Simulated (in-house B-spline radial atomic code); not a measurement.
Rn⁷⁺. Computed with a B-spline radial atomic code. Model: all-electron spherical atom, spin shells full or empty, radial basis limit, no spin-orbit coupling, Breit or QED, empty-state partial waves extrapolated as (l+1/2)^-4, RPA, G0W0 and static COHSEX of the highest shell as one setting changes (uncorrelated shells keep exact exchange).

In a row where one electron alone is correlated, RPA and GW hold only self-correlation.

Without the two-electron picture change, core correlation of heavy ions comes too large.

Given: element Rn; charge 7; filled core Xe; hamiltonian one-electron scalar X2C; mean-field start Hartree-Fock; highest l of empty states 9; nuclear rms radius 5.6915 fm; highest mean-field shell 6s up.

Shell: 4f 7 7, 5d 5 5, 6s 1 0 (electrons up and down).

| lowest nl shells left uncorrelated | RPA correlation energy (hartree) | G0W0 level (eV) | G0W0 minus most complete (meV) | COHSEX level (eV) |
| --- | --- | --- | --- | --- |
| 0 | -6.8625 | -104.8 | 0 | -106.4 |
| 1 | ? | ? | ? | ? |
| 2 | -6.3856 | -104.8 | -1.4 | -106.4 |
| 3 | -5.7602 | -104.8 | 0.5 | -106.4 |
| 4 | -5.5617 | -104.81 | -6.4 | -106.41 |
| 5 | -4.9468 | -104.8 | -3.9 | -106.41 |
| 6 | -3.923 | -104.79 | 13.2 | -106.38 |
| 7 | -3.7408 | -104.82 | -20.6 | -106.45 |
| 8 | -3.1941 | -104.82 | -20.3 | -106.46 |
| 9 | -2.2743 | -104.77 | 29.3 | -106.38 |
| 10 | ? | ? | ? | ? |
| 11 | -0.86591 | -104.61 | 192 | -106.16 |
| 12 | -0.51115 | -104.51 | 294.5 | -105.99 |
| 13 | -0.011639 | -103.12 | 1681 | -103.75 |

Problem. What follows for lowest nl shells left uncorrelated = 10?

Solution. RPA correlation energy -0.98799 hartree; G0W0 level -104.56 eV; G0W0 minus most complete 242.3 meV; COHSEX level -106.06 eV.

Problem. What follows for lowest nl shells left uncorrelated = 1?

Solution. RPA correlation energy -6.6026 hartree; G0W0 level -104.8 eV; G0W0 minus most complete 0.2 meV; COHSEX level -106.4 eV.

Time and hardware: 14 timed runs behind this took 1.5 to 13 s of wall time each (median 6.8 s), on one thread of Intel Xeon Platinum 8375C (Ice Lake). The hosts were shared with other jobs.
